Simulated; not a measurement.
H3NOSi, SMILES `N[Si]O` (charge 0, multiplicity 3).

Cartesian coordinates (Å):
SMILES: N[Si]O
```xyz
6

N      1.0838     0.2632     0.1015
Si    -0.2996    -0.7116    -0.1854
O     -1.8307    -0.0930     0.0023
H      1.6590     0.1201     0.9166
H      1.6072     0.6547    -0.6658
H     -2.2196    -0.2333     0.8689
```
Charge 0, spin multiplicity 3.

Task: Give the CASSCF energy (equal to the ROHF energy, since a triplet with two electrons in two orbitals is a single configuration) and the corrected energy for frozen-core SC-NEVPT2@CASSCF(2e,2o)/cc-pVTZ // PBE0-D3(BJ)/def2-TZVP.

Result: 
```json
{
 "CASSCF energy": "-420.0398 Ha",
 "corrected_energy": "-420.5751 Ha"
}
```
